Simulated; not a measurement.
Born–Oppenheimer molecular dynamics of H₁₂O₄Si₅ (21 atoms, charge 0, multiplicity 1). It goes on from the last frame of an earlier run, with new velocities.

The calculation used RKS PBE0-D4/6-31G.

- ensemble: NVE (velocity Verlet)
- time step: 0.5 fs
- steps asked: 150
- starting velocities drawn for: 500 K
- seed: 443522

First frame:

```xyz
21
Properties=species:S:1:pos:R:3
Si -0.763 -0.767 0.304
O -0.787 -0.609 1.954
Si -0.500 0.368 3.321
H -1.799 0.952 3.785
H 0.080 -0.493 4.430
H 0.479 1.500 3.004
O 0.858 -0.931 -0.113
Si 2.380 -0.641 -0.752
H 2.852 -1.801 -1.594
H 2.367 0.624 -1.563
H 3.407 -0.487 0.325
O -1.430 0.620 -0.325
Si -2.060 1.686 -1.476
H -3.112 2.534 -0.956
H -1.033 2.596 -1.980
H -2.578 1.004 -2.652
O -1.654 -2.127 -0.173
Si -2.296 -3.679 -0.237
H -3.132 -3.913 0.972
H -3.098 -3.772 -1.530
H -1.225 -4.705 -0.283
```

(1) What does the run give?

(2) What happens to the structure?

(3) How do temperature and energy run in time?

Results:

(1) The run went to its last step.

```
steps done                                               : 150
time covered                                             : 75 fs
mean temperature over the second half                    : 363 K
spread of the potential energy over the second half      : 6.9 meV per atom
mean potential energy of the second half above the start : 16.0 meV per atom
```

The conserved energy stayed within 0.11 meV per atom of its start (net change 0.028 meV per atom), so the integration is sound. A run of 0.075 ps of so small a system gives no equilibrium averages. Limits of this set-up: no polarisation functions.

(2) The same pairs are bonded in the first frame and the last. Pairs count as bonded within 1.25 times the sum of covalent radii (0.12 Å more for H–H). Another seed would give other details.

(3) 
```tsv
time (fs)	T (K)	potential energy less start (eV)	conserved less start (meV/atom)
0.0	500	0.000	0.00
3.5	372	0.317	0.07
7.0	307	0.475	0.05
10.5	249	0.619	0.10
14.0	391	0.267	0.00
17.5	380	0.297	0.07
21.0	382	0.291	0.04
24.5	323	0.435	0.04
28.0	312	0.462	0.08
31.5	394	0.261	0.03
35.0	400	0.247	0.05
38.5	414	0.213	0.02
42.0	293	0.511	0.09
45.5	340	0.392	0.01
49.0	356	0.355	0.08
52.5	457	0.106	0.03
56.0	423	0.190	0.03
59.5	333	0.412	0.05
63.0	269	0.569	0.07
66.5	300	0.493	0.06
70.0	402	0.242	0.03
73.5	416	0.207	0.07
```

The run took 14 min on 4 threads of Arm Neoverse V1 (shared host), peak memory 0.44 GiB.
